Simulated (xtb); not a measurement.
Nb@Ge16+ (charge 1, multiplicity 1), GFN2-xTB in xtb 6.7.1. Convergence was not reached.

```
xtb start.xyz --ohess tight --gfn 2 --chrg 1 --uhf 0 --iterations 400

# start.xyz
17

Nb     0.021000    -0.025500     0.003000
Ge    -2.427100     0.758500     1.397300
Ge     0.905600     2.620900    -0.830000
Ge     0.914000    -1.094900    -2.540700
Ge    -1.589000    -1.477500    -1.942800
Ge    -1.370300     2.560300    -0.107900
Ge     2.314000     0.619900    -1.648800
Ge    -2.584800     0.568500    -1.158900
Ge    -2.199100    -1.774200     0.660300
Ge     0.192500    -2.382900     1.653700
Ge    -0.466700     1.200900    -2.590600
Ge     2.484400    -1.504400    -0.050100
Ge     0.219400    -2.788000    -0.731100
Ge     0.162000     2.083900     2.017600
Ge     2.434300     1.332900     0.811400
Ge     1.749400    -0.421900     2.277800
Ge    -0.759600    -0.276500     2.780000
```

The last lines of the output:

```
        31        2.0000           -0.4817406             -13.1088
        32        2.0000           -0.4807490             -13.0818
        33        2.0000           -0.4806290             -13.0786
        34        2.0000           -0.4801307             -13.0650 (HOMO)
        35                         -0.4191005             -11.4043 (LUMO)
        36                         -0.4188238             -11.3968
        37                         -0.4178629             -11.3706
        38                         -0.4099114             -11.1543
        39                         -0.4093436             -11.1388
       ...                                ...                  ...
       153                         29.2185855             795.0782
      -------------------------------------------------------------
                  HL-Gap            0.0610302 Eh            1.6607 eV
             Fermi-level           -0.4494793 Eh          -12.2310 eV


         :::::::::::::::::::::::::::::::::::::::::::::::::::::
         ::                     SUMMARY                     ::
         :::::::::::::::::::::::::::::::::::::::::::::::::::::
         :: total energy             -33.252378686334 Eh    ::
         :: gradient norm              0.083964855741 Eh/a0 ::
         :: HOMO-LUMO gap              1.660716355895 eV    ::
         ::.................................................::
         :: SCC energy               -33.290815489510 Eh    ::
         :: -> isotropic ES           -0.326988133126 Eh    ::
         :: -> anisotropic ES          0.245095319899 Eh    ::
         :: -> anisotropic XC          0.010656876786 Eh    ::
         :: -> dispersion             -0.062773785789 Eh    ::
         :: repulsion energy           0.038436803176 Eh    ::
         :: add. restraining           0.000000000000 Eh    ::
         :: total charge               1.000000000000 e     ::
         :::::::::::::::::::::::::::::::::::::::::::::::::::::

last geometry written to: xtblast.xyz

########################################################################
[ERROR] Program stopped due to fatal error
-5- Geometry optimization failed
-4- xtb_geoopt: Trying to recover from failed geometry optimization
-3- xtb_geoopt: Geometry optimization did not converge
-2- optimizer_ancopt: Could not relax/optimize structure
-1- optimizer_relax: internal rational function error
########################################################################
```
